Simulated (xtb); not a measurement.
H$_{4}$Al$_{2}$F$_{2}$O$_{4}$, singlet, at a GFN2-xTB geometry (such geometries of metal compounds can be far from the true shape).

Here is a job for xtb.
```
$ xtb mol.xyz --gfn 1 --etemp 3000 --json

# file mol.xyz
12

Al     1.35802016     0.01634405    -0.02034823
Al    -1.35802016    -0.01634405     0.02034823
F     -0.01434739     1.19837546     0.00502590
O      2.07830970     0.01884421     1.43971609
H      2.36678436     0.01854016     2.33571943
O      2.09992097     0.03132440    -1.47436273
H      2.17978210     0.03621964    -2.41360397
F      0.01434739    -1.19837546    -0.00502590
O     -2.09992097    -0.03132440     1.47436273
H     -2.17978210    -0.03621964     2.41360397
O     -2.07830970    -0.01884421    -1.43971609
H     -2.36678436    -0.01854016    -2.33571943
```

Q: Estimate the dipole moment that GFN1-xTB (xtb) returns for this input.

A: 0.00 D

Q: What HOMO-LUMO gap does GFN1-xTB give?

A: 6.15 eV

Q: Predict the Mulliken partial charges in atom order from GFN1-xTB.

A: Al1 0.80, Al2 0.80, F3 -0.32, O4 -0.61, H5 0.36, O6 -0.60, H7 0.36, F8 -0.32, O9 -0.60, H10 0.36, O11 -0.61, H12 0.36

Q: What total energy (a free energy at this electronic temperature) does GFN1-xTB give?

A: -34.2135 Eh
